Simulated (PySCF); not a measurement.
C5H5F2O3 (doublet state).
Numbering: `[O:1]=[C:2]1[CH2:3][O:4][C@@H:5]([O:6][C:7]([F:8])[F:9])[CH2:10]1` (hydrogens: H11, H12 on C3; H13 on C5; H14, H15 on C10)

Structure used (GFN2-xTB), in Å, numbered top down from 1:
```xyz
15
C5H5F2O3 angstrom
O     -2.7938   -0.0921    1.0467
C     -1.7536   -0.1460    0.4612
C     -1.2766    0.7954   -0.6308
O     -0.0857    0.2315   -1.1536
C      0.4729   -0.5986   -0.2191
O      1.3597    0.1784    0.7129
C      2.3987    0.7976    0.2557
F      3.3616    0.0743   -0.3503
F      2.2246    1.9323   -0.4480
C     -0.6383   -1.1565    0.6537
H     -1.0837    1.7868   -0.2009
H     -1.9992    0.8963   -1.4424
H      1.1131   -1.3282   -0.7221
H     -0.9625   -2.1411    0.3164
H     -0.3417   -1.2220    1.6987
```

The hyperfine couplings belong to this conformer and change with its torsions.

Method: UKS B3LYP, pcH-1 on C F H O, non-relativistic, mean-field spin-orbit, GIAO in PySCF 2.14.0. The structure is a single GFN2-xTB conformer in the gas phase; no vibrational or solvent corrections. The geometry wasn't refined by DFT: couplings that depend on bond lengths, twists or pyramidal angles can differ widely from those at the functional's own minimum. The SCF solution wasn't tested for stability.

Task: Break the g tensor into its mass correction, gauge correction and orbital-Zeeman/spin–orbit terms.

Result: 
| Δg (ppm) | 1 | 2 | 3 |
| --- | --- | --- | --- |
| relativistic mass correction | -271 | -271 | -271 |
| gauge correction | 22 | -47 | -34 |
| orbital Zeeman/spin–orbit | -263 | 2025 | 2190 |
| total | -511 | 1707 | 1886 |

So g = 2.00181, 2.00403, 2.00421 and g_iso = 2.00335; the tensor is close to axial: the two nearest values differ by 7 % of g3 − g1. Axes: g3 points within 14° of the O6–C7 bond.

Task: What are the electron Larmor frequencies g μB B/h along the three axes at 1200 mT?

Result: 33.6214, 33.6586, 33.6616 GHz for g1, g2 and g3, a range of 40.3 MHz.

Task: What effective moment and Curie constant follow for a powder?

Result: With the mean of g² = 4.0134 and S(S+1) = 0.75: μ_eff = √(⟨g²⟩S(S+1)) = 1.735 μB and χT = 0.12505·⟨g²⟩·S(S+1) = 0.376 cm³ K/mol (cgs; spin-Hamiltonian part alone).

Task: In a frozen sample, at which fields do the three g values resonate at 9.5, 34, 94 and 263 GHz (hyperfine left aside), and which band first spreads them over more than twice a line width of 0.3 mT?

Result: 
```
band    GHz  B(g3) mT  B(g2) mT  B(g1) mT  spread mT
   X    9.5    338.66    338.69    339.07       0.41
   Q   34.0   1212.06   1212.17   1213.51       1.45
   W   94.0   3351.00   3351.30   3355.01       4.01
   J  263.0   9375.66   9376.50   9386.89      11.23
```

The spread grows in proportion to the frequency. Q band is the first where it exceeds 0.6 mT.

Largest spin populations (Mulliken): C7 (+0.80), C5 (+0.08) and F9 (+0.06). C7 is the only atom above +0.15. The angles at C7 add up to 345.4°, so it is pyramidal.

The HOMO–LUMO gaps are 4.53 eV among the α and 5.86 eV among the β orbitals.

On Arm Neoverse V1, one thread, shared host, this took 91 s of wall time (grids of density and orbitals included) and 1.1 GiB of memory at its peak.
